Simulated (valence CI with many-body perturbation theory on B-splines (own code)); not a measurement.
# Sensitivity of CI+MBPT for Hf51+

Calculated by relativistic CI+MBPT: three valence electrons over a frozen Dirac-Fock core [Ar], a basis of 6 s, 6 p, 5 d, 5 f, 1 g functions for each j, with the one-electron correlation potential Σ1, the two-electron term Σ2, the three-electron term Σ3, Breit, model QED; selected CI, second order for the rest, scaled by the run's own slope (own B-spline code, finite nucleus).

No measured spectrum was set against this ion. As an estimate, large intervals hold to a few tenths of a per cent, small ones and those within an open d or f shell to about a per cent. The list stops below the first excitations out of the core. Only levels of the ground parity were solved; by the run's estimate the other parity begins above the list, which can be wrong where configurations are misplaced.

The reference run has the lowest level (3d3/2^3) J=3/2 and an ionisation energy of 4704.20 eV. Its largest variational space holds 2186 state functions.

Levels are named by their leading jj configuration (3d3/2^4 stands for four electrons in 3d with j = 3/2), which in mixed levels can hold well under half, so a name can repeat and another be missing. Letters in brackets count levels of one name in rising energy.

Changed runs:
A. three-electron term on → off; selection threshold (hartree) 2e-08 → 1e-06
B. Breit term on → off; QED terms on → off; selection threshold (hartree) 2e-08 → 2e-07
C. screening of Σ1 on → off; scale of Σ2 1 → 0.5
D. highest l in the core sums 6 → 2 (bad on purpose)

Excitation energies of the reference run in cm⁻¹, and shifts in cm⁻¹:

| Level | Reference | A | B | C | D |
| --- | --- | --- | --- | --- | --- |
| (3d3/2^2 3d5/2) J=5/2 [a] | 458409 | -158 | +12456 | -1683 | +3068 |
| (3d3/2^2 3d5/2) J=3/2 | 508388 | -1156 | +10120 | +49 | +1982 |
| (3d3/2^2 3d5/2) J=7/2 | 536837 | +2.1 | +19965 | -950 | +4129 |
| (3d3/2^2 3d5/2) J=9/2 | 537364 | +123 | +23549 | -1634 | +5770 |
| (3d3/2^2 3d5/2) J=1/2 | 549996 | -1460 | +11988 | +1157 | +1175 |
| (3d3/2^2 3d5/2) J=5/2 [b] | 729853 | -438 | +11952 | +2183 | +213 |
| (3d3/2 3d5/2^2) J=7/2 [a] | 985841 | -142 | +26189 | -2392 | +4868 |
| (3d3/2 3d5/2^2) J=9/2 | 1021230 | -342 | +32898 | -2564 | +6248 |
| (3d3/2 3d5/2^2) J=3/2 [a] | 1061940 | +180 | +20661 | -151 | +2011 |
| (3d3/2 3d5/2^2) J=1/2 | 1084900 | -1728 | +22676 | +746 | +1684 |
| (3d3/2 3d5/2^2) J=11/2 | 1096280 | -365 | +38775 | -2438 | +8320 |
| (3d3/2 3d5/2^2) J=5/2 [a] | 1099000 | +136 | +22782 | +726 | +3073 |
| Ionisation energy (eV) | 4704.20 | -0.07 | +4.05 | -3.07 | -1.11 |

Timing: 5 timed runs behind this took 9.9 to 18 s of wall time each (median 15 s), on one thread of Arm Neoverse V1. The hosts were shared with other jobs.
